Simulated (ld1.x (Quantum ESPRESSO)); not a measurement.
# Nb (Z = 41) PAW: all-electron and pseudo phase curves

niobium (Nb), PAW, made with ld1.x (Quantum ESPRESSO) 7.5 (PBE, fully relativistic). Core [Ar] 3d10, reference 4s2 4p6 4d4 5s1 5p0. Waves: 4s (bound): rcut 1.50, rcutus 1.75 bohr; 5s (bound): rcut 1.50, rcutus 1.75 bohr; 4p (bound): rcut 2.40, rcutus 2.65 bohr; 5p (bound, empty): rcut 2.40, rcutus 2.65 bohr; 4d (bound): rcut 2.15, rcutus 2.85 bohr; 4d channel at 0.25 Ry: rcut 2.15, rcutus 2.85 bohr. Local part: all-electron potential smoothed inside 2.55 bohr (lloc = -1). Core correction: a·sin(br)/r model core inside 1.65 bohr. Augmentation charge: PSQ, inside the norm-conserving radii.

Open shells are filled in proportion to 2j + 1 (rel_dist='average').

The phase is arctan(r·u′/u) with u = r·R(r), unwrapped; energies in Ry, scanned from -6 to 5 Ry. A pole is an energy at which the radial function vanishes at the test radius. The pseudo phase is shifted by a multiple of π to meet the all-electron one at the reference energy, and phase errors are pseudo minus all-electron; the curves can meet again beyond the range given. Levels narrower than the energy grid can be missing from the lists of poles.

```csv
channel,radius (bohr),reference energy (Ry),"poles, all-electron","poles, pseudo",unbroken range about the reference energy with phases within 0.05 rad,phase error 1 Ry above the reference energy (rad)
p1/2,3.10,-0.09,"-2.61, 2.30","-2.61, 2.64",below 3.1,+0.022
p3/2,3.10,-0.08,"-2.45, 2.41","-2.45, 1.95",below 1.7,-0.039
d3/2,3.10,-0.23,"0.08, 4.19","0.08, 4.29",the whole range,+0.000
d5/2,3.10,-0.22,"0.10, 4.22","0.10, 4.34",the whole range,+0.000
```

The ghost test of this file was not conclusive.

Phases in the d3/2 channel:

| E (Ry) | all-electron | pseudo |
| --- | --- | --- |
| -6.00 | 1.439 | 1.439 |
| -5.74 | 1.436 | 1.436 |
| -5.48 | 1.432 | 1.432 |
| -5.22 | 1.429 | 1.429 |
| -4.96 | 1.425 | 1.425 |
| -4.70 | 1.421 | 1.421 |
| -4.44 | 1.417 | 1.417 |
| -4.18 | 1.412 | 1.412 |
| -3.92 | 1.407 | 1.407 |
| -3.66 | 1.401 | 1.401 |
| -3.40 | 1.394 | 1.394 |
| -3.14 | 1.387 | 1.387 |
| -2.88 | 1.378 | 1.378 |
| -2.62 | 1.368 | 1.368 |
| -2.36 | 1.357 | 1.357 |
| -2.10 | 1.342 | 1.343 |
| -1.84 | 1.325 | 1.325 |
| -1.58 | 1.302 | 1.302 |
| -1.32 | 1.269 | 1.269 |
| -1.06 | 1.219 | 1.219 |
| -0.80 | 1.125 | 1.125 |
| -0.54 | 0.856 | 0.856 |
| -0.28 | -0.628 | -0.628 |
| -0.02 | -1.476 | -1.476 |
| 0.24 | -1.663 | -1.663 |
| 0.50 | -1.762 | -1.762 |
| 0.76 | -1.850 | -1.850 |
| 1.02 | -1.956 | -1.956 |
| 1.28 | -2.121 | -2.120 |
| 1.54 | -2.442 | -2.438 |
| 1.80 | -3.115 | -3.102 |
| 2.06 | -3.857 | -3.844 |
| 2.32 | -4.229 | -4.220 |
| 2.58 | -4.407 | -4.399 |
| 2.84 | -4.507 | -4.500 |
| 3.10 | -4.572 | -4.566 |
| 3.36 | -4.618 | -4.612 |
| 3.62 | -4.654 | -4.647 |
| 3.88 | -4.683 | -4.676 |
| 4.14 | -4.708 | -4.700 |
| 4.40 | -4.731 | -4.721 |
| 4.66 | -4.753 | -4.741 |
| 4.92 | -4.775 | -4.761 |

The run behind this took 3.8 s of wall time on one thread (processor not recorded).
